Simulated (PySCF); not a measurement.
**Radial density of Ra (radium, neutral)**

UHF, [Rn] 7s2, closed-shell 1S. All numbers are calculated (PySCF 2.14, scalar relativity by spin-free X2C-1e, in ANO-RCC-VTZP (9s8p5d3f2g, 97 functions)).

```tsv
r (bohr)	4πr²ρ (e/bohr)
0.0187	109.6
0.0314	146.6
0.0529	163.4
0.0889	136.9
0.150	148.9
0.252	100.6
0.423	80.67
0.712	33.70
1.20	13.69
2.01	5.373
3.39	1.024
5.70	0.3744
9.58	0.02838
16.1	7.106e-05
```

Densities and radii are taken from the X2C orbitals without a picture-change correction, which distorts them close to the nucleus.

Spin-orbit coupling, which splits the p, d and f shells strongly at this Z, is absent.
